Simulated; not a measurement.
Reaction (formal exchange of groups at the Al–S bond): `C[O][Al]([NH2])[SH]` + SiH₄ → `C[O][Al]([NH2])[SiH3]` + H₂S

Computed with an electronic-structure code on PBE0-D4/def2-TZVP structures; ΔE is electronic, products minus reactants. CCSD(T)/CBS adds triple-zeta CCSD(T) − MP2 to the extrapolated MP2 energy (def2 sets, frozen cores). This one scheme is used for every species. Functionals use def2-TZVPP. Each species was taken in one conformer, which may not be the lowest.

`C[O][Al]([NH2])[SH]`:

```xyz
11

C     0.126    0.240   -1.964
O     0.597    0.170   -0.655
Al   -0.029   -0.104    0.880
N     1.063   -0.087    2.255
S    -2.159   -0.479    1.203
H     0.312    1.235   -2.382
H    -0.952    0.043   -2.039
H     0.643   -0.492   -2.592
H     0.788   -0.237    3.210
H     2.054    0.075    2.189
H    -2.442   -0.365   -0.106
```

SiH₄:

```xyz
5

Si    0.000    0.000    0.000
H     0.669   -0.684   -1.135
H     1.005    0.328    1.042
H    -1.036   -0.894    0.576
H    -0.638    1.250   -0.483
```

`C[O][Al]([NH2])[SiH3]`:

Z-matrix (Å, degrees):
```
C
O 1 1.395
H 1 1.095 2 110.3
H 1 1.099 2 112.8 3 120.5
H 1 1.095 2 110.3 3 -119.0
Al 2 1.689 1 134.7 3 -120.7
Si 6 2.445 2 121.4 1 -0.0
N 6 1.762 2 116.9 1 180.0
H 7 1.492 6 111.6 2 59.6
H 7 1.491 6 112.0 2 179.9
H 7 1.492 6 111.6 2 -59.8
H 8 1.006 6 124.2 2 -180.0
H 8 1.007 6 125.2 2 0.0
```

H₂S:

Cartesian coordinates in Å:
```
S 0.328 0.439 -0.289
H -0.780 0.454 0.466
H 0.452 -0.892 -0.177
```

(1) Is it downhill or uphill in electronic energy at CCSD(T)/CBS, and by how much? (Best estimate.)

(2) What do these levels give: PBE-D4, PBE, r2SCAN, HF/def2-TZVPP, HF/def2-QZVPP, HF/CBS(def2)? (An estimate is asked.)

Largest T1 diagnostic among the species: 0.013.

Results:

(1) The calculation gave: Uphill: ΔE = +24.8 kcal/mol.

(2) The calculation gave: PBE-D4 21.1, PBE 21.0, r2SCAN 24.5, HF/def2-TZVPP 27.7, HF/def2-QZVPP 27.7, HF/CBS(def2) 27.7 kcal/mol.

In def2-TZVPP, CCSD(T) changes the Hartree–Fock value by −3.4 kcal/mol (the triples alone add −0.2 kcal/mol) and MP2 changes it by −0.9 kcal/mol. From PBE to PBE0 (25 % exact exchange), in def2-TZVPP and without D4, ΔE moves by +1.6 kcal/mol.

Wall-clock times of runs on species here (3 to 13 atoms): PBE-D4/def2-TZVPP single point (4 runs), 0.2 to 3.3 s each on 2 to 4 threads; PBE0-D4/def2-TZVPP single point (4 runs), 0.25 to 4.1 s each on 2 to 4 threads; PBE0-D4/def2-TZVP vibrational analysis (3 runs), 2.9 s to 2.5 min each on 2 to 4 threads; PBE0-D4/def2-TZVP relaxation (4 runs), 0.6 s to 2 min each on 2 to 4 threads; MP2/def2-QZVPP single point (2 runs), 22 to 31 s each on 4 threads; CCSD(T)/def2-TZVPP single point (4 runs), 0.3 s to 4.2 min each on 2 to 4 threads. The processor was Arm Neoverse V1 (where recorded). Some hosts were shared with other jobs. The program was a development build.
